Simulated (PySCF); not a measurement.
What moves σ(Si)?

GIAO PBE0/pcSseg-1 on GFN2-xTB geometries (PySCF 2.14.0 with density-fitted response routines, gas phase, non-relativistic):

| SMILES | Hirshfeld charge (e) of Si | σ(Si) (ppm) |
| --- | --- | --- |
| C=C(C)/C(=C/O[SiH3])[C@@H](C)Cl | 0.404 | 383.7 |
| C[C@@H](Cl)/C=C\O[SiH3] | 0.403 | 383.9 |
| C[C@@H](Cl)/C(C=O)=C/O[SiH3] | 0.366 | 395.2 |
| C[C@H](Cl)/C(=C\O[SiH3])C1CC1 | 0.398 | 385.1 |
| C[C@H](Cl)/C(=C\O[SiH3])CO | 0.402 | 383.7 |
| C[C@H](Cl)/C(=C\O[SiH3])C(Cl)Cl | 0.413 | 379.8 |

Q: Fit σ(Si) as a line in the Hirshfeld charge of Si. How well does it hold?

A: σ = 512.0 − 318.7 x, with x in e; correlation -1.00, rms deviation 0.3 ppm, largest 0.5 ppm at `C[C@H](Cl)/C(=C\O[SiH3])C(Cl)Cl`. A charge says how many electrons sit at the atom, not how easily they circulate, so such a line holds only within like compounds.

Q: A further member, `CC(=O)/C(=C/O[SiH3])[C@@H](C)Cl`, has x = 0.412. What does the line predict, and what does the calculation give?

A: The line gives 380.7 ppm; the calculation 381.1 ppm, a difference of 0.4 ppm, within the usual scatter of the fit.

Time and hardware: 7 timed runs behind this (PBE0/pcSseg-1 NMR shielding; inputs of 16 to 23 atoms) took 46 s to 2 min of wall time each (median 67 s), on one thread of Arm Neoverse N1 or Arm Neoverse V1. The hosts were shared with other jobs.
